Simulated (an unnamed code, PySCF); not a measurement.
Torsion C1–C2–B3–Cl4 in C2H4BCl (SMILES C=CBCl); at each angle all else is relaxed with GFN2-xTB, and the levels are single points there.
Geometry at 180° (charge 0, multiplicity 1):
```tsv
atom	x (Å)	y (Å)	z (Å)
C	-1.1784	0.0812	-0.1449
C	-0.1289	-0.3788	0.5375
B	1.3340	0.0244	0.2309
Cl	2.5945	-0.6226	1.1646
H	-1.0543	0.7731	-0.9626
H	-2.1932	-0.2088	0.0799
H	-0.3271	-1.0721	1.3482
H	1.6052	0.7698	-0.6341
```
Energies count from the point at 180°.

Correlated levels freeze the cores. CBS(a, b) extrapolates the correlation energy as X⁻³ and adds the Hartree–Fock energy of set b. Rows in 3-21G, 6-31G* carry no dispersion term and start afresh at each structure (6-31G* with six Cartesian d functions).

Codes used: unnamed code (Gaussian orbitals); PySCF for 3-21G rows, 6-31G* rows.

Energies in kcal/mol.

```
dihedral (°)  HF/3-21G  BP86/6-31G*  B3LYP/3-21G  MP2/CBS(cc-pV(T+d)Z, cc-pV(Q+d)Z) + ΔCCSD(T)/cc-pV(T+d)Z
------------  --------  -----------  -----------  --------------------------------------------------------
0                 0.85         1.36         0.93                                                      0.83
30                2.10         2.18         2.10                                                      1.64
60                5.45         5.01         5.40                                                      4.34
90                8.07         7.77         8.30                                                      6.69
120               5.44         4.92         5.46                                                      4.37
150               1.49         1.23         1.47                                                      1.13
180               0.00         0.00         0.00                                                      0.00
210               1.49         1.23         1.47                                                      1.13
240               5.45         4.93         5.47                                                      4.38
270               8.08         7.77         8.30                                                      6.69
300               5.46         5.01         5.41                                                      4.34
330               2.10         2.18         2.10                                                      1.64
```

The unnamed code is a quantum-chemistry and plane-wave program.
